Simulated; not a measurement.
## Molecular dynamics of Si$_{21}$H$_{8}$Cl$_{2}$

Input file:

```yaml
crystal:
  lattice:
    - [7.67918, 0.0, 0.0]
    - [0.0, 7.67918, 0.0]
    - [0.0, 0.0, 21.2555]
  atoms:
    - { symbol: H, position: [0.409392, 0.0, 0.0470466] }
    - { symbol: H, position: [0.090608, 0.0, 0.0470466] }
    - { symbol: H, position: [0.909392, 0.0, 0.0470466] }
    - { symbol: H, position: [0.590608, 0.0, 0.0470466] }
    - { symbol: H, position: [0.409392, 0.5, 0.0470466] }
    - { symbol: H, position: [0.090608, 0.5, 0.0470466] }
    - { symbol: H, position: [0.909392, 0.5, 0.0470466] }
    - { symbol: H, position: [0.590608, 0.5, 0.0470466] }
    - { symbol: Si, position: [0.25, 0.0, 0.0877655] }
    - { symbol: Si, position: [0.75, 0.0, 0.0877655] }
    - { symbol: Si, position: [0.25, 0.5, 0.0877655] }
    - { symbol: Si, position: [0.75, 0.5, 0.0877655] }
    - { symbol: Si, position: [0.25, 0.25, 0.1516313] }
    - { symbol: Si, position: [0.75, 0.25, 0.1516313] }
    - { symbol: Si, position: [0.25, 0.75, 0.1516313] }
    - { symbol: Si, position: [0.75, 0.75, 0.1516313] }
    - { symbol: Si, position: [0.0, 0.25, 0.2154972] }
    - { symbol: Si, position: [0.5, 0.25, 0.2154972] }
    - { symbol: Si, position: [0.0, 0.75, 0.2154972] }
    - { symbol: Si, position: [0.5, 0.75, 0.2154972] }
    - { symbol: Si, position: [0.0, 0.0, 0.279363] }
    - { symbol: Si, position: [0.5, 0.0, 0.279363] }
    - { symbol: Si, position: [0.0, 0.5, 0.279363] }
    - { symbol: Si, position: [0.5, 0.5, 0.279363] }
    - { symbol: Si, position: [0.25, 0.0969069, 0.3413469] }
    - { symbol: Si, position: [0.75, 0.0969069, 0.3413469] }
    - { symbol: Si, position: [0.25, 0.4030931, 0.3244102] }
    - { symbol: Si, position: [0.75, 0.4030931, 0.3244102] }
    - { symbol: Si, position: [0.4268237, 0.3045966, 0.5144644] }
    - { symbol: Cl, position: [0.3534923, 0.1006923, 0.5731786] }
    - { symbol: Cl, position: [0.5001551, 0.508501, 0.5731786] }
basis:
  ecutwfc: 420.0
kpoints:
  mp_grid: { grid: [1, 1, 1] }
hamiltonian:
  xc: pbe
  pseudopotentials: { kind: paw, paw: { folder: soft_1 } }
scf:
  occupations: { method: fermi_dirac, width: 0.05 }
  lower_state_search: "off"
md:
  timestep: 0.5
  n_steps: 320
  ensemble: nve
  initial_velocities: zero
  seed: 700486
  initial_site_velocities:
    - { site: 28, velocity: [0.00302, 0.0, -0.008298] }
    - { site: 29, velocity: [0.00302, 0.0, -0.008298] }
    - { site: 30, velocity: [0.00302, 0.0, -0.008298] }
  constraints: [{ sites: [0, 1, 2, 3, 4, 5, 6, 7, 8, 9, 10, 11] }]
```

Run as:

```bash
$ dft run input.yaml --threads 1 --pin off --max-ram 3072MiB --backend cpu --events-out ev --progress --plain --runs-dir out
```

It starts from an unrelaxed structure (largest force component 1.31 eV/Å).

Output, in part (step lines):

```
md step     0: t =     0.00 fs  T =   162.9 K  F+E_penalty+E_count = -15624.92956680 eV  E_kin = 0.399987 eV  conserved = -15624.52957992 eV  (17 SCF iters)
md step     1: t =     0.50 fs  T =   163.3 K  F+E_penalty+E_count = -15624.93059248 eV  E_kin = 0.401012 eV  conserved = -15624.52958000 eV  (7 SCF iters)
md step     2: t =     1.00 fs  T =   164.1 K  F+E_penalty+E_count = -15624.93248429 eV  E_kin = 0.402904 eV  conserved = -15624.52958024 eV  (7 SCF iters)
md step     3: t =     1.50 fs  T =   165.2 K  F+E_penalty+E_count = -15624.93523821 eV  E_kin = 0.405658 eV  conserved = -15624.52958063 eV  (7 SCF iters)
md step     4: t =     2.00 fs  T =   166.6 K  F+E_penalty+E_count = -15624.93884747 eV  E_kin = 0.409266 eV  conserved = -15624.52958119 eV  (7 SCF iters)
md step     5: t =     2.50 fs  T =   168.5 K  F+E_penalty+E_count = -15624.94330258 eV  E_kin = 0.413721 eV  conserved = -15624.52958194 eV  (3 SCF iters)
md step     6: t =     3.00 fs  T =   170.6 K  F+E_penalty+E_count = -15624.94859114 eV  E_kin = 0.419008 eV  conserved = -15624.52958292 eV  (3 SCF iters)
md step     7: t =     3.50 fs  T =   173.1 K  F+E_penalty+E_count = -15624.95469784 eV  E_kin = 0.425114 eV  conserved = -15624.52958413 eV  (2 SCF iters)
[... lines left out ...]
```

The steps, from the saved trajectory:

```csv
time (fs),T (K),potential energy less start (eV),conserved less start (meV/atom)
0,163,0.000,0.00
5,182,-0.048,0.00
10,230,-0.166,0.00
15,289,-0.311,0.00
20,338,-0.431,0.00
25,365,-0.498,0.00
30,371,-0.511,0.00
35,366,-0.499,0.00
40,362,-0.489,0.00
45,364,-0.493,0.00
50,367,-0.502,0.00
55,368,-0.503,0.00
60,368,-0.503,0.00
65,381,-0.535,0.00
70,413,-0.614,0.00
75,449,-0.703,0.00
80,466,-0.744,0.00
85,456,-0.721,0.00
90,439,-0.677,0.00
95,440,-0.681,0.00
100,474,-0.764,0.00
105,532,-0.906,0.00
110,589,-1.046,0.00
115,624,-1.133,0.00
120,632,-1.153,0.00
125,623,-1.131,0.00
130,609,-1.096,0.00
135,592,-1.055,0.00
140,561,-0.979,0.00
145,507,-0.846,0.00
150,437,-0.674,0.00
155,373,-0.517,0.00
160,341,-0.437,0.00
```

The run went to its last step. The conserved energy stayed within 0.0039 meV per atom of its start (net change -0.00045 meV per atom), so the integration is sound. A run of 0.16 ps of so small a system gives no equilibrium averages. Limits of this set-up: coarse k mesh, slab without dipole correction, no dispersion correction for a molecule that may bind weakly.

Mean squared displacements from the first frame to the last: H 0.00 Å², Si 0.33 Å², Cl 2.31 Å².

Last frame:

```xyz
31
Lattice="7.6792 0.0000 0.0000 0.0000 7.6792 0.0000 0.0000 0.0000 21.2555" Properties=species:S:1:pos:R:3
H 3.144 0.000 1.000
H 0.696 0.000 1.000
H 6.983 0.000 1.000
H 4.535 0.000 1.000
H 3.144 3.840 1.000
H 0.696 3.840 1.000
H 6.983 3.840 1.000
H 4.535 3.840 1.000
Si 1.920 0.000 1.865
Si 5.759 0.000 1.865
Si 1.920 3.840 1.865
Si 5.759 3.840 1.865
Si 1.914 1.903 3.231
Si 5.755 1.904 3.237
Si 1.915 5.822 3.068
Si 5.752 5.823 3.074
Si 0.004 1.972 4.402
Si 3.827 1.977 4.389
Si -0.004 5.797 4.334
Si 3.830 5.807 4.323
Si -0.017 0.040 5.681
Si 3.829 0.051 5.669
Si 0.007 3.930 5.822
Si 3.827 3.934 5.808
Si 1.911 0.438 6.869
Si 5.741 0.478 6.868
Si 1.917 2.579 5.740
Si 5.756 2.595 5.696
Si 3.957 2.242 9.457
Cl 3.027 0.824 10.729
Cl 4.458 3.842 10.759
```

The run took 22 min on 1 thread of Arm Neoverse V2 (shared host), peak memory 0.84 GiB.
